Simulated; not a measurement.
Results of a calculation; reference values are marked as such.
Pd4+, 42 electrons, occupied as [Kr] 4d6. Code: a radial shooting solver on a logarithmic mesh with Libxc functionals. Model: scalar-relativistic Kohn-Sham, HCTH/407, spin-polarised, spherical densities, finite nucleus; open shells are filled with parallel spins first (spin-orbit coupling, left out, can overturn this in heavy ions); Fermi nuclear charge, rms radius 4.5318 fm.

Local quantities along the radius. ELF = 1/(1 + alpha^2) is the electron localisation function; alpha = (tau - tau_W)/tau_unif compares the Pauli kinetic energy density with that of the uniform gas (summed over spins); -r V(r) is the screened charge that the Kohn-Sham potential of spin up presents (atomic units); s = |grad rho|/(2 (3 pi^2)^(1/3) rho^(4/3)) is the reduced gradient. tau is taken from the large components.

| r (bohr) | ELF | alpha | -r V(r) | s |
|---|---|---|---|---|
| 0.001247 | 1.000 | 0.02246 | 45.72 | 0.6740 |
| 0.00165 | 0.999 | 0.02261 | 45.63 | 0.6056 |
| 0.002183 | 0.999 | 0.02338 | 45.52 | 0.5568 |
| 0.002888 | 0.999 | 0.02496 | 45.36 | 0.5238 |
| 0.003821 | 0.999 | 0.02768 | 45.16 | 0.5043 |
| 0.005016 | 0.999 | 0.03202 | 44.89 | 0.4971 |
| 0.006637 | 0.998 | 0.03937 | 44.54 | 0.5014 |
| 0.008781 | 0.997 | 0.05206 | 44.08 | 0.5182 |
| 0.01162 | 0.994 | 0.07549 | 43.48 | 0.5496 |
| 0.01537 | 0.985 | 0.1227 | 42.71 | 0.5977 |
| 0.02018 | 0.952 | 0.2236 | 41.78 | 0.6598 |
| 0.0267 | 0.820 | 0.4681 | 40.58 | 0.7226 |
| 0.03533 | 0.508 | 0.9849 | 39.08 | 0.7135 |
| 0.04674 | 0.314 | 1.477 | 37.30 | 0.5267 |
| 0.06185 | 0.430 | 1.151 | 35.22 | 0.3124 |
| 0.08118 | 0.684 | 0.6803 | 32.85 | 0.3055 |
| 0.1074 | 0.758 | 0.5651 | 30.07 | 0.4320 |
| 0.1421 | 0.540 | 0.9223 | 26.97 | 0.5499 |
| 0.188 | 0.300 | 1.529 | 23.61 | 0.3868 |
| 0.2468 | 0.528 | 0.9452 | 20.30 | 0.2120 |
| 0.3266 | 0.766 | 0.5531 | 16.94 | 0.3596 |
| 0.4321 | 0.661 | 0.7168 | 13.86 | 0.6475 |
| 0.5717 | 0.208 | 1.952 | 11.08 | 0.6899 |
| 0.7564 | 0.455 | 1.094 | 8.958 | 0.2472 |
| 0.9929 | 0.779 | 0.5324 | 7.244 | 0.4251 |
| 1.314 | 0.684 | 0.6794 | 5.919 | 0.7927 |
| 1.738 | 0.346 | 1.373 | 5.092 | 1.439 |
| 2.3 | 0.066 | 3.748 | 4.498 | 2.856 |
| 3.043 | 0.005 | 14.22 | 4.421 | 7.167 |
| 3.994 | 0.000 | 89.05 | 4.291 | 24.19 |

On this mesh the ELF has minima near r = 0.047, 0.19, 0.57 bohr, which separate the shells, and maxima near 0.11 (0.76), 0.33 (0.77), 0.99 (0.78).

Timing: the run behind this took 0.26 s of wall time on one thread of Arm Neoverse V2. The host was shared, so the time is rough.
